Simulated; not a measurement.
Program: an electronic-structure code.

Input file:

```yaml
crystal:
  periodic: [false, false, false]
  atoms:
    - { symbol: Al, position_ang: [-0.025653, -0.288161, -0.082324] }
    - { symbol: Cl, position_ang: [0.082586, -0.056247, 1.988094] }
    - { symbol: O, position_ang: [1.373131, -0.412242, -1.073698] }
    - { symbol: H, position_ang: [2.267155, -0.631334, -1.004514] }
    - { symbol: O, position_ang: [-1.47886, -0.336656, -0.794877] }
    - { symbol: H, position_ang: [-2.182471, -0.344927, -0.153093] }
basis:
  gaussian: { orbitals: def2-SVP }
hamiltonian:
  xc: hf
md:
  timestep: 4.0
  n_steps: 25
  ensemble: nvt_nose_hoover
  temperature: 300.0
  initial_velocities: maxwell_boltzmann
  seed: 462990
  nose_hoover: { tau: 50.0, chain_length: 3 }
  dt: 0.5
```

Run as:

```bash
$ dft run input.yaml --threads 1 --pin off --max-ram 2048MiB --backend cpu --events-out ev --progress --plain --runs-dir out
```

Task: What does the program answer?

Result: The input was rejected before any iteration.

```
Error: YAML parse error: error: line 22 column 3: unknown field `dt`, expected one of timestep, n_steps, ensemble, temperature, temperature_schedule, friction, pressure, stress_2d, fix_cell, beads, quantum_up_to, nose_hoover, initial_velocities, initial_site_velocities, seed, constraints, density_extrapolation, masses
  --> <input>:22:3
   |
20 |   seed: 462990
21 |   nose_hoover: { tau: 50.0, chain_length: 3 }
22 |   dt: 0.5
   |   ^ unknown field `dt`, expected one of timestep, n_steps, ensemble, temperature, temperature_schedule, friction, pressure, stress_2d, fix_cell, beads, quantum_up_to, nose_hoover, initial_velocities, initial_site_velocities, seed, constraints, density_extrapolation, masses
```

Run time: the run behind this (6 atoms in its input) lasted 0.05 s of wall time on one thread of AMD EPYC 7R43 (Zen 3). The host was shared, so the time is rough. The program was a development build.
